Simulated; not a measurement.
All-electron atom: neutral meitnerium in [Hg] 5f14 6p5.75 6d7 7s2 7p0.25 (fractional occupations, a model configuration).

Method: scalar-relativistic Kohn-Sham, AM05, spin-polarised, spherical densities, finite nucleus; open shells are filled with parallel spins first (spin-orbit coupling, left out, can overturn this in heavy ions); Fermi nuclear charge, rms radius 6.02 fm (estimated from 0.836 A^(1/3) + 0.57 fm); computed with a radial shooting solver on a logarithmic mesh with Libxc functionals.

Energy parts (eV):
total: -1185593.24
kinetic: 1532877.97
electron-nucleus: -3127696.53
Hartree: 426336.04
exchange-correlation: -17110.72

Orbitals (lengths in bohr, moments of r in powers of bohr):
| orbital | occ. | eigenvalue (eV) | <r^4> |
|---|---|---|---|
| 1s up | 1 | -178351.9 | 7.419e-08 |
| 1s down | 1 | -178351.9 | 7.419e-08 |
| 2s up | 1 | -35821.97 | 9.205e-06 |
| 2s down | 1 | -35821.87 | 9.205e-06 |
| 2p up | 3 | -27449.05 | 0.00001058 |
| 2p down | 3 | -27448.95 | 0.00001058 |
| 3s up | 1 | -9522.620 | 0.0003263 |
| 3s down | 1 | -9522.568 | 0.0003263 |
| 3p up | 3 | -7279.154 | 0.0004645 |
| 3p down | 3 | -7279.100 | 0.0004645 |
| 3d up | 5 | -5833.563 | 0.0003717 |
| 3d down | 5 | -5833.487 | 0.0003717 |
| 4s up | 1 | -2672.116 | 0.006134 |
| 4s down | 1 | -2672.026 | 0.006134 |
| 4p up | 3 | -1945.137 | 0.009666 |
| 4p down | 3 | -1945.049 | 0.009665 |
| 4d up | 5 | -1394.913 | 0.01176 |
| 4d down | 5 | -1394.813 | 0.01176 |
| 4f up | 7 | -871.8494 | 0.01093 |
| 4f down | 7 | -871.7544 | 0.01092 |
| 5s up | 1 | -670.5558 | 0.09087 |
| 5s down | 1 | -670.3612 | 0.09087 |
| 5p up | 3 | -430.1128 | 0.1634 |
| 5p down | 3 | -429.9351 | 0.1633 |
| 5d up | 5 | -232.5966 | 0.2891 |
| 5d down | 5 | -232.3993 | 0.2882 |
| 5f up | 7 | -51.6560 | 0.8720 |
| 5f down | 7 | -51.2371 | 0.8508 |
| 6s up | 1 | -114.0200 | 1.749 |
| 6s down | 1 | -113.1579 | 1.724 |
| 6p up | 3 | -52.6569 | 4.636 |
| 6p down | 2.75 | -51.1827 | 4.566 |
| 6d up | 5 | -7.5930 | 35.02 |
| 6d down | 2 | -5.8613 | 42.18 |
| 7s up | 1 | -9.2765 | 93.84 |
| 7s down | 1 | -7.9725 | 110.1 |
| 7p up | 0.25 | -1.4785 | 1234 |

The highest occupied level is 7p up at -1.479 eV. Spin moment in Bohr magnetons: 3.5. The density falls to 0.001 e/bohr^3 at r = 4.58 bohr.

Cost: the run behind this took 0.39 s of wall time on one thread (processor not recorded).
